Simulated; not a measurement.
Calculated with an electronic-structure code (gas phase, PBE0-D4/def2-TZVP geometries, no zero-point term in ΔE). CBS: MP2 limit from def2 TZ/QZ plus the TZ coupled-cluster correction, frozen cores. Functionals use def2-TZVPP. B3LYP here is the variant with VWN-RPA as its local correlation; programs differ in this. Elements past krypton have def2 core potentials. For Sb outer-core shells are correlated without core-valence functions, which leaves a few kJ/mol of doubt a bond. Each species was taken in one conformer, which may not be the lowest.

Reaction (redistribution): `C[SiH2]CCF` + `NC[CH2][SbH2]` → `N[SiH2]CCF` + `CC[CH2][SbH2]`

`C[SiH2]CCF`:

```xyz
14

C     2.010    0.052   -0.142
Si    0.419   -0.593   -0.874
C    -1.027   -0.556    0.340
C    -1.577    0.819    0.627
F    -0.570    1.659    1.089
H     2.825   -0.009   -0.867
H     2.296   -0.532    0.737
H     1.894    1.092    0.166
H     0.601   -2.007   -1.313
H     0.035    0.207   -2.074
H    -1.834   -1.165   -0.084
H    -0.730   -1.044    1.275
H    -1.991    1.278   -0.277
H    -2.353    0.801    1.398
```

`NC[CH2][SbH2]`:

Z-matrix (Å, degrees):
```
C
C 1 1.514
N 1 1.457 2 110.4
H 1 1.101 2 109.1 3 -125.8
H 1 1.094 2 109.3 3 118.2
Sb 2 2.165 1 115.0 3 -176.3
H 2 1.095 1 111.0 3 63.4
H 2 1.093 1 110.3 3 -55.1
H 3 1.013 1 110.7 2 175.0
H 3 1.013 1 110.4 2 -66.8
H 6 1.712 2 93.9 1 -45.8
H 6 1.712 2 93.7 1 45.5
```

`N[SiH2]CCF`:

```xyz
13

N    -0.510    2.290   -0.216
Si    0.511    0.932    0.048
C    -0.509   -0.633   -0.143
C     0.259   -1.901    0.110
F    -0.568   -3.010   -0.015
H    -1.317    2.440    0.368
H    -0.099    3.168   -0.487
H     1.170    0.881    1.390
H     1.591    1.006   -0.973
H    -0.932   -0.643   -1.152
H    -1.350   -0.575    0.559
H     0.678   -1.926    1.121
H     1.075   -2.029   -0.609
```

`CC[CH2][SbH2]`:

Z-matrix (Å, degrees):
```
C
C 1 1.522
H 1 1.094 2 111.1
H 1 1.093 2 111.4 3 120.2
H 1 1.094 2 111.1 3 -119.7
C 2 1.518 1 112.5 3 59.9
H 2 1.095 1 109.7 3 -178.0
H 2 1.095 1 109.7 3 -62.2
Sb 6 2.167 2 115.6 1 -180.0
H 6 1.094 2 111.1 1 59.2
H 6 1.094 2 111.1 1 -59.2
H 9 1.712 6 93.7 2 45.9
H 9 1.712 6 93.7 2 -45.5
```

| level | ΔE (kJ/mol) | difference from CCSD(T)/CBS |
| --- | --- | --- |
| PBE-D4 | -70.1 | 9.3 |
| r2SCAN-D4 | -76.5 | 2.9 |
| PBE0-D4 | -73.6 | 5.8 |
| B3LYP-D4 | -76.9 | 2.5 |
| ωB97X-V | -75.4 | 4.0 |
| ωB97M-V | -76.4 | 3.0 |
| B2PLYP | -79.9 | -0.5 |
| PBE | -71.0 | 8.4 |
| r2SCAN | -76.8 | 2.6 |
| PBE0 | -74.5 | 4.9 |
| B3LYP | -78.3 | 1.1 |
| HF/def2-TZVPP | -85.1 | -5.7 |
| MP2/def2-TZVPP | -82.2 | -2.8 |
| SCS-MP2/def2-TZVPP | -81.9 | -2.5 |
| CCSD/def2-TZVPP | -79.1 | 0.3 |
| CCSD(T)/def2-TZVPP | -77.7 | 1.7 |
| HF/def2-QZVPP | -86.0 | -6.6 |
| MP2/def2-QZVPP | -83.5 | -4.1 |
| SCS-MP2/def2-QZVPP | -83.2 | -3.8 |
| HF/CBS(def2) | -86.1 | -6.7 |
| MP2/CBS(def2) | -83.9 | -4.5 |
| CCSD/CBS(def2) | -80.8 | -1.4 |
| CCSD(T)/CBS | -79.4 | 0 |

Largest T1 diagnostic among the species: 0.012.

From PBE to PBE0 (25 % exact exchange), in def2-TZVPP and without D4, ΔE moves by −3.5 kJ/mol.

CCSD(T)/CBS has its own doubt, a few kJ/mol and more with outer-core shells, so smaller differences from it don't rank the levels.

Wall-clock times of runs on species here (12 to 14 atoms): PBE-D4/def2-TZVPP single point (4 runs), 2.8 to 3.3 s each; r2SCAN-D4/def2-TZVPP single point (4 runs), 5.5 to 6.5 s each; wB97X-V/def2-TZVPP single point (4 runs), 8.5 to 10 s each; wB97M-V/def2-TZVPP single point (4 runs), 12 to 15 s each; PBE0-D4/def2-TZVP relaxation (4 runs), 28 to 34 s each; CCSD(T)/def2-TZVPP single point (4 runs), 3.1 to 5.1 min each. They ran on 4 threads of various Arm Neoverse and Intel Xeon processors. The hosts were shared, so the times are rough. The program was a development build.
